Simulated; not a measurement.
Reactions of C₂H₇ClO₂Si₂, SMILES `O[SiH](O)C=C[SiH2]Cl`.

Computed with an electronic-structure code on PBE0-D4/def2-TZVP structures; ΔE is electronic, products minus reactants. CCSD(T)/CBS adds triple-zeta CCSD(T) − MP2 to the extrapolated MP2 energy (def2 sets, frozen cores). This one scheme is used for every species. Double bonds are as drawn, so ΔE can hold a change between cis and trans. Functionals use def2-TZVPP. B3LYP here is the variant with VWN-RPA as its local correlation; programs differ in this. For Ge, Se outer-core shells are correlated without core-valence functions, which leaves a few kJ/mol of doubt a bond. Scalar relativity is left out up to krypton. Each species was taken in one conformer, which may not be the lowest.

```tsv
reaction	r2SCAN-D4 (kJ/mol)	HF/CBS(def2) (kJ/mol)	B3LYP-D4 (kJ/mol)	CCSD(T)/CBS(def2) (kJ/mol)
`O[SiH](O)/C=C\[SiH2]Cl` + `[NH2][GeH2][OH]` → `[OH][GeH2][NH][SiH](O)O` + `C=C[SiH2]Cl`	-95	-105	-94	-97
`O[SiH](O)/C=C\[SiH2]Cl` + `C[SeH]` → `C[Se][SiH2]Cl` + `C=C[SiH](O)O`	-64	-68	-61	-66
`O[SiH](O)/C=C\[SiH2]Cl` + `B[CH2][GeH3]` → `BC[SiH2]Cl` + `O[SiH](O)/C=[CH]\[GeH3]`	11	4	11	11
`O[SiH](O)/C=C\[SiH2]Cl` + `CNC` → `CNC[SiH2]Cl` + `C=C[SiH](O)O`	15	10	15	13
`O[SiH](O)/C=C\[SiH2]Cl` + `BC` → `CB[SiH2]Cl` + `C=C[SiH](O)O`	18	14	21	20
`O[SiH](O)/C=C\[SiH2]Cl` + H–F → `O[SiH](O)/C=C\[SiH2]F` + HCl	-39	-52	-40	-35
`O[SiH](O)/C=C\[SiH2]Cl` + H₂ → `O[SiH](O)/C=C/[SiH3]` + HCl	88	62	83	83
`O[SiH](O)/C=C\[SiH2]Cl` + `CN([SiH3])[SiH2]F` → `CN([SiH2]F)[SiH](O)O` + `[SiH3]/C=C\[SiH2]Cl`	-8	-5	-7	-6
`O[SiH](O)/C=C\[SiH2]Cl` → `O/C=C/[SiH2]Cl` + `O[SiH]`	357	337	339	355
`O[SiH](O)/C=C\[SiH2]Cl` + `N[SiH2]F` → `O[SiH](O)N[SiH2]F` + `C=C[SiH2]Cl`	-72	-91	-71	-74
```

Largest T1 diagnostic: 0.016, for `O[SiH]`.

Wall times of runs on species here (2 to 15 atoms): PBE0-D4/def2-TZVPP single point (26 runs), 0.05 to 29 s each on 2 to 4 threads, plus one NVIDIA H100 GPU for 7 of the runs; PBE0-D4/def2-TZVP vibrational analysis (15 runs), 0.15 s to 3 min each on 2 to 4 threads. They ran on various AMD EPYC, Arm Neoverse and Intel Xeon processors (where recorded). Some hosts and some GPUs were shared, and the program was a development build.
